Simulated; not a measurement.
input.yaml

```yaml
crystal:
  periodic: [false, false, false]
  atoms:
    - { symbol: B, position_ang: [0.000768, 0.494588, -0.513662] }
    - { symbol: Cl, position_ang: [0.129444, -0.015198, 2.51516] }
    - { symbol: "N", position_ang: [1.263348, 0.07052, -0.87317] }
    - { symbol: H, position_ang: [1.432544, -0.829282, -1.268965] }
    - { symbol: H, position_ang: [2.082021, 0.596384, -0.646844] }
    - { symbol: Cl, position_ang: [-1.449833, -0.46466, -0.882732] }
    - { symbol: F, position_ang: [-0.18959, 1.685988, 0.049434] }
    - { symbol: H, position_ang: [-0.294603, 1.169559, 2.106479] }
basis:
  gaussian: { orbitals: cc-pVDZ }
hamiltonian:
  xc: hf
relax:
  f_tol: 0.03
  max_steps: 50
```

Command:

```bash
$ dft run input.yaml --threads 1 --pin off --max-ram 2048MiB --backend cpu --events-out ev --progress --plain --runs-dir out
```

Hardware: 1 thread of Intel(R) Xeon(R) Platinum 8259CL CPU @ 2.50GHz (Skylake/Cascade Lake), with other jobs on the host.

Problem. Roughly how long does this run take, and how much memory?

Solution. 110 s, with a peak of 0.21 GiB, for 26 ionic steps.
